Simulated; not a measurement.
All-electron atom: Mt in [Rn] 5f14 6d7 7s1 7d1 (a chosen configuration; the ground configuration is not known). All-electron calculation, scalar-relativistic Kohn-Sham, BLYP, spin-unpolarised, spherical densities, finite nucleus; Fermi nuclear charge, rms radius 6.02 fm (estimated from 0.836 A^(1/3) + 0.57 fm). Program: a radial shooting solver on a logarithmic mesh with Libxc functionals.

Unscreened Slater integrals over Kohn-Sham orbitals (hartree). Empty in this configuration: 7p.

integral,value
"F0(7d,7d)",0.085313
"F2(7d,7d)",0.044968
"F4(7d,7d)",0.029430
"F0(7d,6d)",0.11135
"F2(7d,6d)",0.010473
"F4(7d,6d)",0.0032352
"G0(7d,6d)",0.0017885
"G2(7d,6d)",0.0021201
"G4(7d,6d)",0.0016709
"F0(7d,7s)",0.11041
"G2(7d,7s)",0.0022406
"F0(7d,5f)",0.11296
"F2(7d,5f)",0.0033711
"F4(7d,5f)",0.0011138
"G1(7d,5f)",0.00075707
"G3(7d,5f)",0.00069272
"G5(7d,5f)",0.00056245
"F0(7d,7p)",0.10833
"F2(7d,7p)",0.028767
"G1(7d,7p)",0.017955
"G3(7d,7p)",0.011174
"F0(6d,6d)",0.47255
"F2(6d,6d)",0.24745
"F4(6d,6d)",0.16400
"F0(6d,7s)",0.39143
"G2(6d,7s)",0.14402
"F0(6d,5f)",0.59934
"F2(6d,5f)",0.17094
"F4(6d,5f)",0.083887
"G1(6d,5f)",0.060690
"G3(6d,5f)",0.053003
"G5(6d,5f)",0.042290
"F0(6d,7p)",0.28123
"F2(6d,7p)",0.096440
"G1(6d,7p)",0.054439
"G3(6d,7p)",0.040335
"F0(7s,7s)",0.34981
"F0(7s,5f)",0.44721
"G3(7s,5f)",0.018770
"F0(7s,7p)",0.26772
"G1(7s,7p)",0.13057
"F0(5f,5f)",1.1651
"F2(5f,5f)",0.59163
"F4(5f,5f)",0.39325
"F6(5f,5f)",0.29173
"F0(5f,7p)",0.30047
"F2(5f,7p)",0.035260
"G2(5f,7p)",0.0077710
"G4(5f,7p)",0.0069891
"F0(7p,7p)",0.22897
"F2(7p,7p)",0.12295

Derived for the open shells (J is the average intra-shell exchange parameter used in DFT+U). 6d: Racah B = F2/49 - 5 F4/441 = 0.003191 hartree, C = 35 F4/441 = 0.01302 hartree, C/B = 4.08, F4/F2 = 0.663, J = (F2 + F4)/14 = 0.02939 hartree. 7d: Racah B = F2/49 - 5 F4/441 = 0.0005840 hartree, C = 35 F4/441 = 0.002336 hartree, C/B = 4.00, F4/F2 = 0.654, J = (F2 + F4)/14 = 0.005314 hartree.

The calculation behind this took 0.21 s of wall time on one thread (processor not recorded).
